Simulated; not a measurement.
Species: Bh XVIII. Configuration: [Hg] 5f(5/2: 5, 7/2: 3) 6p(1/2: 2, 3/2: 0) (not the ground configuration).

All-electron calculation, Dirac Kohn-Sham, PBE, spin-unpolarised, spherical densities, finite nucleus; Fermi nuclear charge, rms radius 5.97 fm (estimated from 0.836 A^(1/3) + 0.57 fm). Program: a radial shooting solver on a logarithmic mesh with Libxc functionals.

Energy parts (hartree):
total: -41698.8518
kinetic: 56778.4047
electron-nucleus: -111759.3896
Hartree: 13908.1575
exchange-correlation: -626.0244

Orbitals (lengths in bohr, moments of r in powers of bohr; <r^-3> diverges for s and p1/2; r(max) is where P^2 peaks; r(90%) holds 90 % of the orbital's charge):
orbital  occ.  eigenvalue (hartree)  <r^-3>  r(90%)      <r^2>    r(max)  small-component weight
1s1/2       2             -6232.847       -  0.0202  0.0001653  0.005945                1.83e-01
2s1/2       2             -1249.176       -  0.0706   0.002367   0.03779                4.47e-02
2p1/2       2             -1214.617       -  0.0600   0.001554   0.02538                4.52e-02
2p3/2       4             -906.2884   62090  0.0767   0.002705   0.03652                3.52e-02
3s1/2       2             -339.7943       -   0.172    0.01551    0.1081                1.56e-02
3p1/2       2             -323.1803       -   0.164    0.01364   0.09875                1.57e-02
3p3/2       4             -249.4076   16510   0.195    0.01961    0.1204                1.27e-02
3d3/2       4             -223.3627    2980   0.173    0.01443   0.09142                1.26e-02
3d5/2       6             -210.0468    2063   0.180    0.01596   0.09685                1.20e-02
4s1/2       2             -103.6358       -   0.356    0.06994    0.2392                6.02e-03
4p1/2       2             -95.65455       -   0.355    0.06824    0.2337                5.93e-03
4p3/2       4             -74.98554    4741   0.412    0.09270    0.2737                4.80e-03
4d3/2       4             -62.50489   830.4   0.410    0.08874    0.2598                4.58e-03
4d5/2       6             -59.00487   555.7   0.425    0.09586    0.2704                4.33e-03
4f5/2       6             -42.60321   148.9   0.410    0.08349    0.2226                3.98e-03
4f7/2       8             -41.59136   136.1   0.417    0.08665    0.2271                3.88e-03
5s1/2       2             -34.90451       -   0.694     0.2726    0.4789                2.24e-03
5p1/2       2             -31.42101       -   0.713     0.2845    0.4848                2.13e-03
5p3/2       4             -25.58560    1344   0.821     0.3791    0.5599                1.71e-03
5d3/2       4             -20.43261   213.7   0.882     0.4271    0.5810                1.50e-03
5d5/2       6             -19.54799   141.4   0.913     0.4585    0.6022                1.41e-03
6s1/2       2             -14.77729       -    1.31     0.9905    0.9232                7.92e-04
5f5/2       5             -13.41905   29.69    1.06     0.5893    0.6487                1.07e-03
6p1/2       2             -13.40551       -    1.37      1.084    0.9608                7.32e-04
5f7/2       3             -13.22197   27.00    1.07     0.6078    0.6595                1.04e-03
6p3/2       0             -11.73518   395.0    1.55      1.386     1.096                6.05e-04

The highest occupied level is 5f7/2 at -359.79 eV. Summed over all electrons, <r^2> = 19.09 bohr^2, which gives a Langevin (diamagnetic) susceptibility term of -15.1 x 10^-6 cm^3/mol. The electron density at the nucleus is 2.245e+07 e/bohr^3. The density falls to 0.001 e/bohr^3 at r = 2.02 bohr.

Cost: the calculation behind this took 0.17 s of wall time on one thread (processor not recorded).
